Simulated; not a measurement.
Species: Er3+. Configuration: [Kr] 4d10 4f11 5s2 5p4 6p2 (not the ground configuration). Method: non-relativistic Kohn-Sham, TPSS, spin-polarised, spherical densities, point nucleus; open shells are filled with parallel spins first (spin-orbit coupling, left out, can overturn this in heavy ions); meta-GGA in the generalised Kohn-Sham scheme; relativity is left out, which matters for an element this heavy; computed with a radial shooting solver on a logarithmic mesh with Libxc functionals.

Local quantities along the radius. ELF = 1/(1 + alpha^2) is the electron localisation function; alpha = (tau - tau_W)/tau_unif compares the Pauli kinetic energy density with that of the uniform gas (summed over spins); -r V(r) is the screened charge that the Kohn-Sham potential of spin up presents (atomic units); r v_xc is r times the local exchange-correlation potential of spin up (hartree bohr, multiplicative part alone); s = |grad rho|/(2 (3 pi^2)^(1/3) rho^(4/3)) is the reduced gradient.

| r (bohr) | ELF | alpha | -r V(r) | r v_xc | s |
|---|---|---|---|---|---|
| 0.001361 | 0.999 | 0.02380 | 67.63 | -0.2202 | 0.3846 |
| 0.00183 | 0.999 | 0.02594 | 67.44 | -0.2381 | 0.3927 |
| 0.00248 | 0.999 | 0.02922 | 67.19 | -0.2617 | 0.4042 |
| 0.003361 | 0.999 | 0.03436 | 66.84 | -0.2916 | 0.4202 |
| 0.004555 | 0.998 | 0.04283 | 66.38 | -0.3286 | 0.4426 |
| 0.006124 | 0.997 | 0.05724 | 65.78 | -0.3717 | 0.4730 |
| 0.0083 | 0.993 | 0.08545 | 64.97 | -0.4230 | 0.5167 |
| 0.01125 | 0.979 | 0.1459 | 63.91 | -0.4795 | 0.5764 |
| 0.01524 | 0.922 | 0.2912 | 62.55 | -0.5354 | 0.6491 |
| 0.02066 | 0.702 | 0.6518 | 60.81 | -0.5666 | 0.6985 |
| 0.02778 | 0.386 | 1.260 | 58.63 | -0.5335 | 0.6115 |
| 0.03765 | 0.357 | 1.343 | 55.97 | -0.6105 | 0.3627 |
| 0.05102 | 0.608 | 0.8036 | 52.80 | -0.8073 | 0.2747 |
| 0.06915 | 0.724 | 0.6175 | 48.95 | -0.9496 | 0.3774 |
| 0.09297 | 0.528 | 0.9455 | 44.49 | -0.8931 | 0.4678 |
| 0.126 | 0.367 | 1.313 | 39.48 | -0.9479 | 0.3047 |
| 0.1708 | 0.639 | 0.7514 | 34.19 | -1.217 | 0.2522 |
| 0.2314 | 0.677 | 0.6914 | 28.58 | -1.237 | 0.4745 |
| 0.3136 | 0.259 | 1.690 | 22.89 | -1.017 | 0.4565 |
| 0.4217 | 0.530 | 0.9412 | 17.85 | -1.319 | 0.1610 |
| 0.5715 | 0.720 | 0.6243 | 13.18 | -1.535 | 0.3857 |
| 0.7745 | 0.454 | 1.097 | 9.485 | -1.268 | 0.6338 |
| 1.05 | 0.330 | 1.426 | 7.208 | -1.206 | 0.5936 |
| 1.411 | 0.542 | 0.9189 | 5.771 | -1.135 | 0.7763 |
| 1.913 | 0.206 | 1.966 | 4.715 | -0.8412 | 1.422 |
| 2.592 | 0.130 | 2.583 | 4.200 | -0.7795 | 0.6885 |
| 3.513 | 0.676 | 0.6919 | 3.979 | -0.8554 | 1.080 |
| 4.761 | 0.433 | 1.143 | 3.499 | -0.4831 | 3.092 |
| 6.401 | 0.037 | 5.104 | 3.418 | -0.4169 | 10.24 |
| 8.675 | 0.000 | 74.80 | 3.121 | -0.1208 | 58.45 |

On this mesh the ELF has minima near r = 0.032, 0.13, 0.31, 0.90, 2.2 bohr, which separate the shells, and maxima near 0.069 (0.72), 0.20 (0.72), 0.57 (0.72), 1.4 (0.54), 3.5 (0.68).

The run behind this needed 0.35 s on one thread of Arm Neoverse N1. The host was shared with other jobs, which can slow a run.
